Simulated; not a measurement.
Reactions of `CBC(Cl)=C=S`.

Gas-phase electronic energies from the program, PBE0-D4/def2-TZVP geometries. CCSD(T)/CBS adds triple-zeta CCSD(T) − MP2 to the extrapolated MP2 energy (def2 sets, frozen cores). This one scheme is used for every species. For Se outer-core shells are correlated without core-valence functions, which leaves a few kJ/mol of doubt a bond. Scalar relativity is left out up to krypton. One conformer a species, not always the lowest.

Q: Order these by ΔE at CCSD(T)/CBS, lowest first. (Estimate.)
A. `CBC(Cl)=C=S` + `C[SiH3]` → `CB[SiH2]C` + `S=C=CCl`
B. `CBC(Cl)=C=S` + `N[SiH](O)F` → `CBO[SiH](N)F` + `S=C=CCl`
C. `CBC(Cl)=C=S` + `NC=[Se]` → `CBNC=[Se]` + `S=C=CCl`

A: B (-65.1 kJ/mol), C (-48.3 kJ/mol), A (+97.7 kJ/mol).

Largest T1 diagnostic: 0.017, for `CBNC=[Se]`.

Wall times of runs on species here: PBE0-D4/def2-TZVP vibrational analysis (5 runs), 18 s to 7.5 min each. They ran on 2 to 4 threads of various AMD EPYC and Arm Neoverse processors (where recorded). Some shared hosts; development build.
